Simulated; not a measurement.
Species: Re4+. Configuration: [Xe] 4f14 5d3.

Calculated with a radial shooting solver on a logarithmic mesh with Libxc functionals: non-relativistic Kohn-Sham, SCAN, spin-polarised, spherical densities, point nucleus; open shells are filled with parallel spins first (spin-orbit coupling, left out, can overturn this in heavy ions); meta-GGA in the generalised Kohn-Sham scheme; relativity is left out, which matters for an element this heavy.

Energy parts (eV):
total: -429561.11
kinetic: 429454.02
electron-nucleus: -1019775.30
Hartree: 169293.08
exchange-correlation: -8532.90

Orbitals (lengths in bohr, moments of r in powers of bohr):
orbital,occ.,eigenvalue (eV),<r^4>
1s up,1,-65687.19,7.496e-07
1s down,1,-65687.19,7.496e-07
2s up,1,-10890.66,0.0001218
2s down,1,-10890.55,0.0001218
2p up,3,-10442.67,0.00007665
2p down,3,-10442.54,0.00007665
3s up,1,-2545.139,0.004217
3s down,1,-2545.087,0.004216
3p up,3,-2335.293,0.003768
3p down,3,-2335.236,0.003768
3d up,5,-1945.610,0.002563
3d down,5,-1945.501,0.002563
4s up,1,-557.4214,0.09768
4s down,1,-557.2232,0.09761
4p up,3,-468.5204,0.1079
4p down,3,-468.3023,0.1077
4d up,5,-307.2484,0.1368
4d down,5,-306.9693,0.1362
4f up,7,-97.1307,0.3347
4f down,7,-96.6554,0.3203
5s up,1,-116.1143,2.932
5s down,1,-113.6874,2.861
5p up,3,-89.4679,4.273
5p down,3,-86.7000,4.140
5d up,3,-48.1869,12.37

The highest occupied level is 5d up at -48.187 eV. Spin moment in Bohr magnetons: 3. The spin density at the nucleus is -2.666 e/bohr^3 (1s -0.069, 2s 0.094, 3s -0.195, 4s 0.519, 5s -3.015). For comparison, the ionisation energy in NIST's Atomic Spectra Database is 52 eV (theoretical). In exact Kohn-Sham theory the highest level is minus the ionisation energy, but local and semilocal functionals leave it too shallow, through self-interaction and a potential that decays too fast; potentials with the right tail come closer. The electron density at the nucleus is 3.022e+05 e/bohr^3.

Empty levels of this run are not shown, since the potential may be unsettled where no density lies.

Timing: the calculation behind this took 0.33 s of wall time on one thread of Arm Neoverse N1. The host was shared with other jobs.
